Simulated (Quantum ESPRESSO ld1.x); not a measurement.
Species: Rh6+. Configuration: [Kr] 4d3. Calculated with ld1.x of Quantum ESPRESSO 7.5: Dirac Kohn-Sham, PW91, spin-unpolarised, spherical densities, point nucleus; open shells fill j = l - 1/2 first.

Normalised radial functions P(r) = r R(r) (large component), r in bohr:

| r | 3d3/2 | 4p3/2 | 4d5/2 |
|---|---|---|---|
| 0.004109 | 0.0002 | 0.0073 | 0.0001 |
| 0.005307 | 0.0004 | 0.0118 | 0.0001 |
| 0.006911 | 0.0009 | 0.0191 | 0.0003 |
| 0.008927 | 0.0018 | 0.0303 | 0.0006 |
| 0.01162 | 0.0037 | 0.0479 | 0.0012 |
| 0.01502 | 0.0073 | 0.0735 | 0.0025 |
| 0.01955 | 0.0146 | 0.1115 | 0.0051 |
| 0.02526 | 0.0283 | 0.1620 | 0.0102 |
| 0.03289 | 0.0551 | 0.2282 | 0.0201 |
| 0.04248 | 0.1023 | 0.3011 | 0.0377 |
| 0.05532 | 0.1870 | 0.3698 | 0.0695 |
| 0.07146 | 0.3217 | 0.4028 | 0.1200 |
| 0.09305 | 0.5322 | 0.3613 | 0.1985 |
| 0.1202 | 0.8107 | 0.2110 | 0.3000 |
| 0.1565 | 1.1493 | -0.0618 | 0.4161 |
| 0.2022 | 1.4598 | -0.3758 | 0.5035 |
| 0.2632 | 1.6535 | -0.5997 | 0.5083 |
| 0.3401 | 1.6205 | -0.5509 | 0.3710 |
| 0.4428 | 1.3368 | -0.1520 | 0.0605 |
| 0.572 | 0.9102 | 0.4448 | -0.3521 |
| 0.7448 | 0.4794 | 0.9730 | -0.7594 |
| 0.9621 | 0.1927 | 1.1333 | -0.9821 |
| 1.253 | 0.0517 | 0.9000 | -0.9400 |
| 1.618 | 0.0091 | 0.5066 | -0.6858 |
| 2.107 | 0.0008 | 0.1880 | -0.3652 |
| 2.722 | 0.0000 | 0.0457 | -0.1403 |
| 3.544 | 0.0000 | 0.0056 | -0.0314 |

3d3/2: eigenvalue -397.66 eV, 0 radial nodes, <r> = 0.368 bohr, 90 % of the charge inside 0.584 bohr. 4p3/2: eigenvalue -136.53 eV, 2 radial nodes at r = 0.148, 0.475 bohr, <r> = 1.03 bohr, 90 % of the charge inside 1.50 bohr. 4d5/2 (empty): eigenvalue -87.728 eV, 1 radial node at r = 0.461 bohr, <r> = 1.22 bohr, 90 % of the charge inside 1.82 bohr.

Time and hardware: the calculation behind this needed 0.74 s (wall time) on one thread (processor not recorded).
